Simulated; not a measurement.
Species: Pt64+. Configuration: [Ne] 3s2 3p2 (the NIST ground configuration). Calculated with a radial shooting solver on a logarithmic mesh with Libxc functionals: Dirac Kohn-Sham, BLYP, spin-unpolarised, spherical densities, finite nucleus; open shells fill j = l - 1/2 first; Fermi nuclear charge, rms radius 5.427 fm.

Unscreened Slater integrals over Kohn-Sham orbitals (hartree). Large and small components are both included. Empty in this configuration: 3p3/2.

F0(3p1/2,3p1/2): 5.5907
F0(3p1/2,3s1/2): 5.3829
G1(3p1/2,3s1/2): 3.3116
F0(3p1/2,2p3/2): 7.2891
G2(3p1/2,2p3/2): 0.80697
F0(3p1/2,2p1/2): 7.5052
G0(3p1/2,2p1/2): 0.87233
F0(3p1/2,3p3/2): 5.3743
G2(3p1/2,3p3/2): 2.5719
F0(3s1/2,3s1/2): 5.2195
F0(3s1/2,2p3/2): 6.8045
G1(3s1/2,2p3/2): 0.70755
F0(3s1/2,2p1/2): 6.9686
G1(3s1/2,2p1/2): 0.72580
F0(3s1/2,3p3/2): 5.1982
G1(3s1/2,3p3/2): 3.3442
F0(2p3/2,2p3/2): 13.701
F2(2p3/2,2p3/2): 6.5264
F0(2p3/2,2p1/2): 14.568
G2(2p3/2,2p1/2): 6.3299
F0(2p3/2,3p3/2): 6.8579
F2(2p3/2,3p3/2): 1.8295
G0(2p3/2,3p3/2): 0.73637
G2(2p3/2,3p3/2): 0.81132
F0(2p1/2,2p1/2): 15.685
F0(2p1/2,3p3/2): 7.0382
G2(2p1/2,3p3/2): 0.78786
F0(3p3/2,3p3/2): 5.1900
F2(3p3/2,3p3/2): 2.5736

Time and hardware: the calculation behind this took 0.04 s on one thread (processor not recorded).
